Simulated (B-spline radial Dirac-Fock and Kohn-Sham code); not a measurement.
## Scattering functions of Re⁴¹⁺

System: Re⁴¹⁺, [Ar] 3d10 4s2 4p4.

The computed values come from a radial B-spline solver: configuration-average Dirac-Fock orbitals. f₀ is the Fourier transform of the spherical electron density, S the Waller-Hartree incoherent function, and s = sin θ/λ. The electron scattering factor follows from the Mott-Bethe formula f_e = 0.023934 Å⁻¹·(Z − f₀)/s².

| s (Å⁻¹) | f₀ | S | f_e (Å) |
| --- | --- | --- | --- |
| 0 | 34.000 | 0.000 | – |
| 0.04 | 33.978 | 0.022 | 613.632 |
| 0.05 | 33.966 | 0.035 | 392.841 |
| 0.06 | 33.951 | 0.050 | 272.905 |
| 0.07 | 33.934 | 0.068 | 200.587 |
| 0.09 | 33.891 | 0.112 | 121.470 |
| 0.11 | 33.837 | 0.167 | 81.421 |
| 0.14 | 33.737 | 0.269 | 50.387 |
| 0.17 | 33.614 | 0.394 | 34.275 |
| 0.2 | 33.468 | 0.541 | 24.851 |
| 0.25 | 33.175 | 0.832 | 16.017 |
| 0.31 | 32.748 | 1.251 | 10.523 |
| 0.38 | 32.152 | 1.822 | 7.102 |
| 0.47 | 31.252 | 2.658 | 4.740 |
| 0.58 | 29.986 | 3.781 | 3.203 |
| 0.71 | 28.327 | 5.173 | 2.216 |
| 0.88 | 26.033 | 6.979 | 1.513 |
| 1.08 | 23.362 | 8.972 | 1.060 |
| 1.33 | 20.320 | 11.203 | 0.740 |
| 1.64 | 17.168 | 13.593 | 0.515 |
| 2.02 | 14.109 | 16.065 | 0.357 |
| 2.48 | 11.190 | 18.591 | 0.248 |
| 3.05 | 8.461 | 21.230 | 0.171 |

f₀ starts at the number of electrons, 34, and has fallen to half at s ≈ 1.66 Å⁻¹. The sum of ⟨r²⟩ over the electrons is 1.834 bohr². For an ion f_e diverges as s goes to zero, because of the net charge.
